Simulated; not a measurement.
cis-Pt(CN)2(PF3)2 (P2PtC2N2F6). Total charge 0; singlet. Geometry PBE-D4/def2-SVP.

Cartesian coordinates in Å:
```
Pt -0.543 -0.006 -0.022
C -2.015 -0.237 1.309
N -2.845 -0.379 2.129
C -1.907 0.195 -1.467
N -2.671 0.320 -2.353
P 0.973 0.277 -1.693
F 0.921 -0.766 -2.885
F 2.527 0.230 -1.346
F 0.904 1.642 -2.496
P 0.838 -0.257 1.766
F 0.667 0.781 2.952
F 2.414 -0.175 1.546
F 0.736 -1.626 2.560
```

In the def2 sets Pt takes a core potential; there is no spin–orbit coupling.

Q: Estimate the orbital energies around the gap (eV) with PBE-D4/def2-SVP, PBE-D4/def2-TZVP, r2SCAN-D4/def2-TZVP, PBE0-D4/def2-SVP, PBE0-D4/def2-TZVP.

A: 
```
orbital  PBE-D4/def2-SVP  PBE-D4/def2-TZVP  r2SCAN-D4/def2-TZVP  PBE0-D4/def2-SVP  PBE0-D4/def2-TZVP
HOMO−13           -11.61            -11.88               -12.50            -14.01             -14.14
HOMO−12           -11.59            -11.86               -12.47            -13.99             -14.11
HOMO−11           -11.06            -11.19               -11.64            -12.88             -12.89
HOMO−10           -10.70            -10.94               -11.45            -12.51             -12.64
 HOMO−9           -10.29            -10.49               -10.97            -12.05             -12.15
 HOMO−8            -9.85             -9.96               -10.34            -11.60             -11.60
 HOMO−7            -9.77             -9.89               -10.26            -11.48             -11.49
 HOMO−6            -8.44             -8.66                -9.09            -10.20             -10.36
 HOMO−5            -8.39             -8.63                -9.05            -10.20             -10.30
 HOMO−4            -8.03             -8.18                -8.50             -9.62              -9.69
 HOMO−3            -7.97             -8.15                -8.46             -9.44              -9.50
 HOMO−2            -7.93             -8.09                -8.38             -9.38              -9.43
 HOMO−1            -7.84             -7.99                -8.26             -9.29              -9.32
   HOMO            -7.80             -7.95                -8.21             -9.19              -9.24
   LUMO            -3.65             -4.05                -3.99             -3.08              -3.40
 LUMO+1            -3.20             -3.37                -3.24             -2.42              -2.48
 LUMO+2            -2.17             -2.38                -2.15             -1.40              -1.48
 LUMO+3            -2.05             -2.34                -2.14             -1.18              -1.36
 LUMO+4            -1.72             -1.98                -1.74             -0.87              -1.03
 LUMO+5            -0.83             -1.19                -0.74              0.25              -0.10
```

Wall-clock times with 13 atoms in the input: PBE-D4/def2-SVP single point, 4.2 s; PBE0-D4/def2-SVP single point, 7.5 s; PBE-D4/def2-TZVP single point, 11 s; r2SCAN-D4/def2-TZVP single point, 21 s; PBE0-D4/def2-TZVP single point, 32 s. They ran on 6 threads of Intel Xeon at 2.5 GHz. Launch command: `dft run in.yaml --threads 6 --pin off --events-out ev --progress --plain --max-ram 7833MiB`. Each time covers all that its run computed. The hosts were shared, and the program was a development build.
